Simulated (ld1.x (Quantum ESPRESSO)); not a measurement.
# Pseudopotential generation for Mo: PAW, PBE, scalar-relativistic.

```json
{"Element": "molybdenum", "Generator": "ld1.x (Quantum ESPRESSO) 7.5", "Type": "PAW", "Functional": "PBE", "Relativity": "scalar-relativistic", "Frozen core": "[Ar] 3d10", "Valence charge": "14", "Reference configuration": "4s2 4p6 4d5.5 5s0.5 5p0", "Partial waves": "4s (bound): rcut 1.50, rcutus 2.00 bohr; 5s (bound): rcut 1.50, rcutus 2.00 bohr; 4p (bound): rcut 1.65, rcutus 1.80 bohr; 5p (bound, empty): rcut 1.65, rcutus 1.80 bohr; 4d (bound): rcut 2.05, rcutus 2.25 bohr; 4d channel at 0.25 Ry: rcut 2.05, rcutus 2.25 bohr", "Local potential": "all-electron potential smoothed inside 2.10 bohr (lloc = -1)", "Core correction": "a·sin(br)/r model core, default radius (ld1.x builds one for every PAW set, though the input has nlcc=.false.)", "Augmentation charge": "PSQ, radius 1.20 bohr"}
```

**Question.** Does the generator finish with these settings?

**Answer.** No. ld1.x (Quantum ESPRESSO) 7.5 stopped with "new_paw_hamiltonian: negative rho": the spherical valence density built from the smooth waves and the augmentation charge turned negative at some radius.

Cost: the run behind this lasted 0.22 s of wall time on one thread (processor not recorded).
